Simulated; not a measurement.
# Nudged elastic band run: Si₂₀H₁₁NF₃

Input file:

```yaml
crystal:
  lattice:
    - [7.67918, 0.0, 0.0]
    - [0.0, 7.67918, 0.0]
    - [0.0, 0.0, 18.554362]
  atoms:
    - { symbol: H, position: [0.409392, 0.0, 0.0538957] }
    - { symbol: H, position: [0.090608, 0.0, 0.0538957] }
    - { symbol: H, position: [0.909392, 0.0, 0.0538957] }
    - { symbol: H, position: [0.590608, 0.0, 0.0538957] }
    - { symbol: H, position: [0.409392, 0.5, 0.0538957] }
    - { symbol: H, position: [0.090608, 0.5, 0.0538957] }
    - { symbol: H, position: [0.909392, 0.5, 0.0538957] }
    - { symbol: H, position: [0.590608, 0.5, 0.0538957] }
    - { symbol: Si, position: [0.25, 0.0, 0.1005424] }
    - { symbol: Si, position: [0.75, 0.0, 0.1005424] }
    - { symbol: Si, position: [0.25, 0.5, 0.1005424] }
    - { symbol: Si, position: [0.75, 0.5, 0.1005424] }
    - { symbol: Si, position: [0.25019702, 0.24981486, 0.17003036] }
    - { symbol: Si, position: [0.74997653, 0.25005065, 0.1700218] }
    - { symbol: Si, position: [0.25010745, 0.7499731, 0.17603155] }
    - { symbol: Si, position: [0.74997808, 0.75012487, 0.17584684] }
    - { symbol: Si, position: [0.00055438, 0.25039174, 0.24017269] }
    - { symbol: Si, position: [0.49964041, 0.25031495, 0.2403794] }
    - { symbol: Si, position: [-0.00024453, 0.74961974, 0.25119882] }
    - { symbol: Si, position: [0.50036047, 0.74961696, 0.25134932] }
    - { symbol: Si, position: [-0.00048382, 0.01123766, 0.31882536] }
    - { symbol: Si, position: [0.50073407, 0.01117691, 0.31912734] }
    - { symbol: Si, position: [-0.00065481, 0.48813629, 0.31908602] }
    - { symbol: Si, position: [0.50067739, 0.48812472, 0.31932441] }
    - { symbol: Si, position: [0.24989389, 0.09619152, 0.38103563], spin: 0.22 }
    - { symbol: Si, position: [0.75040301, 0.09285657, 0.38434599] }
    - { symbol: Si, position: [0.24977944, 0.40870478, 0.38385815] }
    - { symbol: Si, position: [0.7502429, 0.40698628, 0.38450177] }
    - { symbol: H, position: [0.75145701, 0.0231122, 0.45990362] }
    - { symbol: H, position: [0.24894295, 0.47649491, 0.45974091] }
    - { symbol: H, position: [0.75088906, 0.475922, 0.46023487] }
    - { symbol: "N", position: [0.47795657, 0.24085331, 0.55780152] }
    - { symbol: F, position: [0.3138117, 0.20460227, 0.5867949] }
    - { symbol: F, position: [0.58462196, 0.1272754, 0.59690685] }
    - { symbol: F, position: [0.51683429, 0.40126892, 0.589738] }
magnetization:
  spin_polarized: true
basis:
  ecutwfc: 420.0
kpoints:
  mp_grid: { grid: [2, 2, 1] }
hamiltonian:
  xc: pbe
  dispersion: d3bj
  pseudopotentials: { kind: paw, paw: { folder: soft_1 } }
scf:
  occupations: { method: fermi_dirac, width: 0.05 }
  lower_state_search: "off"
neb:
  images: 5
  f_tol: 0.05
  initial_path: idpp
  max_iterations: 32
  optimiser: lbfgs
  constraints: [{ sites: [0, 1, 2, 3, 4, 5, 6, 7, 8, 9, 10, 11] }]
  final_atoms:
    - { symbol: H, position: [0.40939201, 0.0, 0.05389568] }
    - { symbol: H, position: [0.09060797, 0.0, 0.05389568] }
    - { symbol: H, position: [0.90939198, 0.0, 0.05389568] }
    - { symbol: H, position: [0.59060795, 0.0, 0.05389568] }
    - { symbol: H, position: [0.40939201, 0.49999998, 0.05389568] }
    - { symbol: H, position: [0.09060797, 0.49999998, 0.05389568] }
    - { symbol: H, position: [0.90939198, 0.49999998, 0.05389568] }
    - { symbol: H, position: [0.59060795, 0.49999998, 0.05389568] }
    - { symbol: Si, position: [0.24999999, 0.0, 0.1005424] }
    - { symbol: Si, position: [0.74999997, 0.0, 0.1005424] }
    - { symbol: Si, position: [0.24999999, 0.49999998, 0.1005424] }
    - { symbol: Si, position: [0.74999997, 0.49999998, 0.1005424] }
    - { symbol: Si, position: [0.24992481, 0.24982787, 0.17001519] }
    - { symbol: Si, position: [0.7500282, 0.25004824, 0.17000576] }
    - { symbol: Si, position: [0.24994546, 0.74998377, 0.17601403] }
    - { symbol: Si, position: [0.75009481, 0.75015326, 0.17583057] }
    - { symbol: Si, position: [0.00043587, 0.25043444, 0.24028467] }
    - { symbol: Si, position: [0.49952873, 0.25044394, 0.2401974] }
    - { symbol: Si, position: [-0.00027031, 0.74968889, 0.25130633] }
    - { symbol: Si, position: [0.50032521, 0.74969561, 0.25117401] }
    - { symbol: Si, position: [-0.00048992, 0.01133156, 0.31900356] }
    - { symbol: Si, position: [0.5005985, 0.01126082, 0.31884181] }
    - { symbol: Si, position: [-0.00053631, 0.48817195, 0.31923577] }
    - { symbol: Si, position: [0.50074143, 0.48824664, 0.31907085] }
    - { symbol: Si, position: [0.25023172, 0.09640486, 0.38100062] }
    - { symbol: Si, position: [0.74985771, 0.09286214, 0.38424177] }
    - { symbol: Si, position: [0.25032295, 0.40890144, 0.38383954] }
    - { symbol: Si, position: [0.74990764, 0.40705227, 0.3844076] }
    - { symbol: H, position: [0.74922973, 0.02277546, 0.45976964] }
    - { symbol: H, position: [0.25095373, 0.47664446, 0.45969616] }
    - { symbol: H, position: [0.7492384, 0.47633987, 0.46009661] }
    - { symbol: "N", position: [0.99395053, 0.24768197, 0.55712201] }
    - { symbol: F, position: [0.83688951, 0.22883044, 0.59449321] }
    - { symbol: F, position: [1.08831578, 0.10357944, 0.58158026] }
    - { symbol: F, position: [1.07300684, 0.38402247, 0.5949045] }
  order_check: true
```

Launched with:

```bash
$ dft run input.yaml --threads 4 --pin off --max-ram 10240MiB --backend cpu --events-out ev --progress --plain --runs-dir out
```

Output, in part (warnings, iteration lines):

```
NEB end point (image 0): max|allowed force component| = 1.411e-2 eV/Å (the criterion of neb.relax_end_points is 1.000e-2)
NEB end point (image 6): max|allowed force component| = 5.506e-3 eV/Å (the criterion of neb.relax_end_points is 1.000e-2)
NEB iter   1: max|band force component| = 8.931e-1 eV/Å  barrier→ = 0.2587 eV  barrier← = 0.2585 eV  Δτ_max = 0.0157 Å  (126 SCF iters)
NEB iter   2: max|band force component| = 6.089e-1 eV/Å  barrier→ = 0.2096 eV  barrier← = 0.2094 eV  Δτ_max = 0.0386 Å  (35 SCF iters)
NEB iter   3: max|band force component| = 3.454e-1 eV/Å  barrier→ = 0.1447 eV  barrier← = 0.1445 eV  CI = image 3  Δτ_max = 0.0052 Å  (42 SCF iters)
NEB iter   4: max|band force component| = 3.031e-1 eV/Å  barrier→ = 0.1387 eV  barrier← = 0.1384 eV  CI = image 3  Δτ_max = 0.0339 Å  (30 SCF iters)
NEB iter   5: max|band force component| = 2.754e-1 eV/Å  barrier→ = 0.1190 eV  barrier← = 0.1188 eV  CI = image 3  Δτ_max = 0.0399 Å  (40 SCF iters)
NEB iter   6: max|band force component| = 3.548e-1 eV/Å  barrier→ = 0.1006 eV  barrier← = 0.1003 eV  CI = image 3  Δτ_max = 0.0052 Å  (40 SCF iters)
NEB iter   7: max|band force component| = 1.570e-1 eV/Å  barrier→ = 0.0962 eV  barrier← = 0.0959 eV  CI = image 3  Δτ_max = 0.0072 Å  (30 SCF iters)
NEB iter   8: max|band force component| = 1.613e-1 eV/Å  barrier→ = 0.0916 eV  barrier← = 0.0913 eV  CI = image 3  Δτ_max = 0.0025 Å  (34 SCF iters)
[... lines left out ...]
```

It converged. By the program's own check the climbing image is of a kind that is not told: the force calls were inconclusive, a negative curvature could not be distinguished from the path's own, the only one lies far off the path, or fixed occupations may fill a level only in part (lowest curvatures found: -0.04 and -0.01 eV/Å²). Limits of this set-up: coarse k mesh, slab without dipole correction, a typed lattice constant that wasn't relaxed here.

Final band:

| image | path coordinate (Å) | energy (eV) |
| --- | --- | --- |
| 0 | 0.00 | 0.000 |
| 1 | 1.37 | 0.019 |
| 2 | 2.74 | 0.046 |
| 3 | 4.12 | 0.058 |
| 4 | 5.49 | 0.046 |
| 5 | 6.86 | 0.018 |
| 6 | 8.23 | 0.000 |

The run took 55 min on 4 threads of Arm Neoverse V1 (shared host), peak memory 7.5 GiB.
